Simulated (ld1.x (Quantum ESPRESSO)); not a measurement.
**PW91 ultrasoft dataset for aluminium (Al), scalar-relativistic all-electron reference.**

```
Element                 : aluminium (Al)
Generator               : ld1.x (Quantum ESPRESSO) 7.5
Type                    : ultrasoft
Functional              : PW91
Relativity              : scalar-relativistic
Frozen core             : [Ne]
Valence charge          : 3
Reference configuration : 3s1 3p0 (charge +2)
Partial waves           : 3s (bound): rcut 1.25, rcutus 1.65 bohr; 3s channel at -0.05 Ry: rcut 1.25, rcutus 1.65 bohr; 3p (bound, empty): rcut 2.10, rcutus 2.65 bohr; 3p channel at -0.05 Ry: rcut 2.10, rcutus 2.65 bohr; 3d channel at 0.35 Ry: rcut 1.85, rcutus 2.45 bohr; 3d channel at 1.85 Ry: rcut 1.85, rcutus 2.45 bohr
Local potential         : all-electron potential smoothed inside 1.50 bohr (lloc = -1)
Core correction         : Bessel-smoothed model core inside 0.95 bohr
Augmentation charge     : built from norm-conserving waves at rcut, not smoothed further
```

All-electron outer shells of the reference configuration (PW91, scalar-relativistic, ld1.x):

| shell | level (eV) | outermost node (bohr) | outermost maximum (bohr) |
| --- | --- | --- | --- |
| 3s | -23.79 | 0.79 | 1.91 |
| 3p | -17.26 | 0.80 | 2.19 |

(1) Estimate the cutoffs (Ry, on a coarse ladder) from which the occupation-weighted sum of valence levels, in a spherical-Bessel basis at the reference potential, stays within 10 and 1 mRy of its value at 400 Ry.

(2) What does a ghost test show?

(3) Is the overlap operator S = 1 + Σ q|β⟩⟨β| positive definite (Bessel basis up to 400 Ry)?

Results:

(1) 10 Ry and 15 Ry.

(2) No extra level below or beside the all-electron valence levels (s, p, d, f tested).

(3) Yes: its lowest eigenvalue is 0.57 (s channel).

Its largest configuration-test error is +10 meV (3s1 3p2). Test run stopped at test 6 of 7 (negative rho).

Run time: the calculation behind this took 3.3 s on one thread (processor not recorded).
